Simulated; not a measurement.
Reactions of `[CH3][In]([CH3])[OH]`.

Gas-phase electronic energies from the program, PBE0-D4/def2-TZVP geometries. CBS: MP2 limit from def2 TZ/QZ plus the TZ coupled-cluster correction, frozen cores. This one scheme is used for every species. DFT in def2-TZVPP. def2 core potentials past Kr. For Br, Ge, In, Ti outer-core shells are correlated without core-valence functions, which leaves a few kJ/mol of doubt a bond. Scalar relativity is left out up to krypton. Each species was taken in one conformer, which may not be the lowest.

| reaction | ωB97M-V (kJ/mol) | PBE-D4 (kJ/mol) | CCSD(T)/CBS(def2) (kJ/mol) |
| --- | --- | --- | --- |
| `[CH3][In]([CH3])[OH]` + `N=C(N)[SiH2]Cl` → `[CH3][In]([OH])[Cl]` + `C[SiH2]C(=N)N` | -40 | -37 | -39 |
| `[CH3][In]([CH3])[OH]` + `NC[SiH](Cl)Cl` → `[CH3][In]([OH])[Cl]` + `C[SiH](Cl)CN` | -45 | -39 | -44 |
| `[CH3][In]([CH3])[OH]` + `COC(N)(F)F` → `[CH3][In]([NH2])[OH]` + `COC(C)(F)F` | -22 | -20 | -30 |
| `[CH3][In]([CH3])[OH]` + `CB(O)C=O` → `[CH3][In]([CH3])[CH3]` + `O=CB(O)O` | -60 | -52 | -54 |
| `[CH3][In]([CH3])[OH]` + `CC1=CC(C(F)(F)F)=[O+][Ti-]([F])([Cl])([Cl])[O]1` → `CC1=CC(C(F)(F)F)=[O+][In-]([CH3])([CH3])[O]1` + `[OH][Ti]([F])([Cl])[Cl]` | -87 | -75 | -80 |
| `[CH3][In]([CH3])[OH]` + `CC1[SiH2]B1F` → `[CH3][In]([CH3])[F]` + `CC1[SiH2]B1O` | -49 | -49 | -44 |
| `[CH3][In]([CH3])[OH]` + `S[SiH2][GeH3]` → `[CH3][InH][CH3]` + `O[SiH](S)[GeH3]` | -45 | -33 | -33 |
| `[CH3][In]([CH3])[OH]` + `OCC=S` → `[CH3][In]([OH])[OH]` + `CCC=S` | -81 | -73 | -92 |
| `[CH3][In]([CH3])[OH]` + `[F][Al]([F])[Br]` → `[CH3][In]([OH])[Br]` + `[CH3][Al]([F])[F]` | -28 | -30 | -22 |
| `[CH3][In]([CH3])[OH]` + `CC(C)(C)C` → `[CH3][In]([CH3])[C](C)(C)C` + CH₃OH | 156 | 148 | 155 |

Largest T1 diagnostic: 0.024, for `[OH][Ti]([F])([Cl])[Cl]`.

Wall times of runs on species here (4 to 23 atoms): PBE-D4/def2-TZVPP single point (30 runs), 0.85 to 15 s each on 2 to 11 threads, plus one NVIDIA H100 GPU for 4 of the runs; PBE0-D4/def2-TZVP vibrational analysis (17 runs), 28 s to 6 min each on 2 to 4 threads, plus one NVIDIA H100 GPU for one of the runs. They ran on various AMD EPYC, Arm Neoverse and Intel Xeon processors (where recorded). Some hosts and some GPUs were shared with other jobs. The program was a development build.
